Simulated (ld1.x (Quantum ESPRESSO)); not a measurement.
PBE ultrasoft dataset for mendelevium (Md), fully relativistic all-electron reference.

ld1.x (Quantum ESPRESSO) 7.5 input, shortened:

```
&input
   title='Md', zed=101., rel=2, dft='PBE', iswitch=3,
   config='[Rn] 5f12 6d0 7s0 7p0', rel_dist='average'
 /
 &inputp
   pseudotype=3, tm=.true., lloc=-1, rcloc=3.45,
   nlcc=.false.,
   which_augfun='PSQ', rmatch_augfun_nc=.true.
 /
8
6S  1  0   2.00   0.00  1.55  1.65  0.0
7S  2  0   0.00   0.00  1.55  1.65  0.0
6P  2  1   6.00   0.00  1.95  2.20  0.0
7P  3  1   0.00   0.00  1.95  2.20  0.0
6D  3  2   0.00   0.00  2.95  3.90  0.0
6D  3  2   0.00  -1.20  2.95  3.90  0.0
5F  4  3  12.00   0.00  1.00  1.10  0.0
5F  4  3   0.00  -0.55  1.00  1.10  0.0
 &test
   configts(1)='5f12 6s2 6p6 6d0 7s0 7p0'
 /
```

Open shells are filled in proportion to 2j + 1 (rel_dist='average').

All-electron outer shells of the reference configuration (PBE, scalar-relativistic, ld1.x):

| shell | level (eV) | outermost node (bohr) | outermost maximum (bohr) |
| --- | --- | --- | --- |
| 5p | -323.73 | 0.35 | 0.60 |
| 5d | -172.88 | 0.37 | 0.67 |
| 6s | -91.98 | 0.65 | 1.12 |
| 6p | -53.85 | 0.75 | 1.35 |
| 5f | -35.78 | 0.36 | 0.80 |
| 7s | -24.91 | 1.43 | 2.64 |
| 6d | -23.59 | 0.88 | 1.91 |
| 7p | -17.26 | 1.81 | 3.40 |

Results:

| Item | Value |
| --- | --- |
| Configuration tests | test run stopped at test 1 of 7 (negative rho) |
| Lowest eigenvalue of the overlap operator | -0.04 (d3/2 channel); it is negative, so in a basis up to 400 Ry S is not positive definite and the file is unfit for use |
| Density cutoff estimated by the generator | 604 Ry |

The ghost test of this file was not conclusive. Its overlap operator is not positive definite in a basis up to 400 Ry (lowest eigenvalue d3/2 -0.04, d5/2 -0.04), so the file is unfit for use: the generalised eigenproblem breaks down once the basis is large enough, and its test numbers describe a broken file.

Generation and tests took about 2.9 s on one core of a shared server CPU.
